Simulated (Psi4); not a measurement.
HBe, charge +1, singlet, at a GFN2-xTB geometry (such geometries of metal compounds can be far from the true shape) (a state made from the parent by changing its charge).

Input for Psi4:
```
memory 2 GB

molecule mol {
1 1
Be   -0.000000   -0.000000   -0.279547
H     0.000000    0.000000    1.118187
}

set {
  basis def2-sv(p)
  reference rks
}

energy('pbe0')
print_variables()
```

### Question
What does this run give for the total energy, nuclear repulsion energy, number of basis functions?

### Answer

The total energy comes out as -14.8940 Eh. The nuclear repulsion energy comes out as 1.5144 Eh and the number of basis functions comes out as 11.
